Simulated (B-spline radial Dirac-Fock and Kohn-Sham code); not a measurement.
These are calculated numbers from a radial finite-basis atomic code; the model is Dirac-Fock (average of configuration) total-energy differences with a finite nucleus, the Breit interaction including its frequency dependence, and self-energy and vacuum-polarisation corrections. Free neutral atoms.

Question: Order these X-ray lines by photon energy, lowest first.
A. At Mζ1
B. Sr Lβ4
C. Rb Lℓ
D. Se Lγ5
E. Sr Lℓ
F. Tm Mζ1

Answer: F (1129.5 eV), D (1462.0 eV), C (1479.9 eV), E (1579.7 eV), B (1939.5 eV), A (2023.9 eV).
